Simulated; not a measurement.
Fr I, configuration [Rn] 7s1.

Calculated with a radial shooting solver on a logarithmic mesh with Libxc functionals: scalar-relativistic Kohn-Sham, r2SCAN, spin-unpolarised, spherical densities, finite nucleus; meta-GGA in the generalised Kohn-Sham scheme; Fermi nuclear charge, rms radius 5.6951 fm; hard spherical wall at 3 bohr.

Energy parts (eV):
| part | energy |
|---|---|
| total | -659779.69 |
| kinetic | 759679.86 |
| electron-nucleus | -1659633.00 |
| Hartree | 251870.54 |
| exchange-correlation | -11697.09 |

Orbitals (lengths in bohr, moments of r in powers of bohr; r(max) is where P^2 peaks):
orbital  occ.  eigenvalue (eV)      <r^2>       <r^4>    r(max)
1s          2        -101399.3  0.0003057   2.627e-07  0.008953
2s          2        -18561.31   0.004599  0.00003692   0.05251
2p          6        -15688.79   0.004006  0.00003199   0.04426
3s          2        -4571.479    0.02945    0.001308    0.1482
3p          6        -3758.709    0.03100    0.001506    0.1496
3d         10        -2989.389    0.02577    0.001161    0.1222
4s          2        -1093.708     0.1383     0.02742    0.3316
4p          6        -826.7022     0.1595     0.03729    0.3517
4d         10        -535.5054     0.1765     0.04846    0.3561
4f         14        -219.9534     0.1871     0.06503    0.3152
5s          2        -200.1272     0.6363      0.5753    0.7058
5p          6        -121.8728     0.8207      0.9842    0.7842
5d         10         -35.4062      1.270       2.508    0.9133
6s          2          -8.4364      2.958       11.14     1.600
6p          6          11.9290      3.457       14.73     1.832
6d          0          41.5444      3.842       18.40     2.079
7s          1          71.7598      3.847       20.17     2.351
7p          0          97.6782      3.749       19.75     2.417

The highest occupied level is 7s at 71.760 eV. The configuration is held as typed, so some empty levels lie below it. The electron density at the nucleus is 4.458e+06 e/bohr^3 (large components only). The density falls to 0.001 e/bohr^3 at r = 2.92 bohr.

Cost: the calculation behind this took 0.14 s of wall time on one thread (processor not recorded).
